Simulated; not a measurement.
```yaml
crystal:
  periodic: [false, false, false]
  atoms:
    - {symbol: F, position_ang: [-2.204641, 0.019042, 0.157343]}
    - {symbol: Ge, position_ang: [-0.558997, 0.308430, -0.424493]}
    - {symbol: C, position_ang: [0.727314, -0.101147, 0.617954]}
    - {symbol: O, position_ang: [0.512311, -1.215262, -0.358819]}
    - {symbol: H, position_ang: [-0.553705, 0.838162, -2.009973]}
    - {symbol: H, position_ang: [1.682121, 0.420994, 0.415650]}
    - {symbol: H, position_ang: [0.582678, -0.271403, 1.572935]}
basis:
  gaussian: {orbitals: cc-pVTZ-DK, nuclear_model: gaussian}
hamiltonian: {xc: {name: PBE}, dispersion: d3bjatm}
scf: {lower_state_search: light}
```

```sh
$ dft run in.yaml --threads 2 --pin off --events-out ev --progress --plain --max-ram 4352MiB
```

Output, abridged:

```
Functional definition: PBE
1031 factors; their error is unknown
mean field evaluation 1: about -62941.0058 eV, gradient 7.8e1 eV
mean field evaluation 2: about -62821.4296 eV, gradient 2.1e2 eV
mean field evaluation 4: about -62951.9289 eV, gradient 1.4e1 eV
mean field evaluation 8: about -62952.3698 eV, gradient 3.0e-1 eV
mean field evaluation 16: about -62952.3436 eV, gradient 1.3e-4 eV
mean field -62952.34357167 eV, -2313.4559556279 hartree, gradient 2.0e-5 eV, S^2 0.000000; 0 other end points of the search recorded, 0 dependent functions left out
reference -62952.34360810 eV, -2313.4559569666 hartree; 29, 29 occupied and 146, 146 virtual orbitals, 1031 factors
Total energy: -62952.45049701 eV, -2313.4598850616 hartree
Relativity: scalar
```

Hardware: 2 threads of an Arm Neoverse V1 on a shared host. Wall time 2.1 s, peak host memory 0.36 GiB.
